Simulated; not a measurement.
Reactions of C₂H₄AlCl (`C=[CH][AlH][Cl]`).

Calculated with an electronic-structure code (gas phase, PBE0-D4/def2-TZVP geometries, no zero-point term in ΔE). CCSD(T)/CBS adds triple-zeta CCSD(T) − MP2 to the extrapolated MP2 energy (def2 sets, frozen cores). This one scheme is used for every species. DFT in def2-TZVPP. def2 core potentials past Kr. For Sn outer-core shells are correlated without core-valence functions, which leaves a few kJ/mol of doubt a bond. One conformer a species, not always the lowest. Close contacts that the SMILES don't draw, and that count in the energies: O···B 1.68 Å in `BCO`.

```csv
reaction,PBE-D4 (kJ/mol),HF/CBS(def2) (kJ/mol),CCSD/CBS(def2) (kJ/mol),CCSD(T)/CBS(def2) (kJ/mol)
`C=[CH][AlH][Cl]` + `BCO` → `BC[O][AlH][Cl]` + ethylene,-113,-167,-135,-128
`C=[CH][AlH][Cl]` + `[SiH3]Cl` → `C=[CH][AlH][SiH2]Cl` + HCl,149,192,172,169
`C=[CH][AlH][Cl]` + H₂O → `C=[CH][AlH][OH]` + HCl,32,34,33,34
`C=[CH][AlH][Cl]` + `N[SiH3]` → `C=CN[SiH3]` + `[AlH2][Cl]`,39,46,52,52
`C=[CH][AlH][Cl]` + `N[SiH3]` → `[SiH3][NH][AlH][Cl]` + ethylene,-90,-99,-98,-98
`C=[CH][AlH][Cl]` + `[CH3][SnH2][SiH2]O` → `O[SiH2][AlH][Cl]` + `C=[CH][SnH2][CH3]`,49,57,51,50
```

Largest T1 diagnostic: 0.012, for `C=[CH][AlH][OH]`.

Wall times of runs on species here: PBE0-D4/def2-TZVP vibrational analysis (13 runs), 0.8 s to 6.6 min each. They ran on 2 to 4 threads of various AMD EPYC, Arm Neoverse and Intel Xeon processors (where recorded), plus one NVIDIA H100 GPU for one of the runs. Some shared hosts and GPUs; development build.
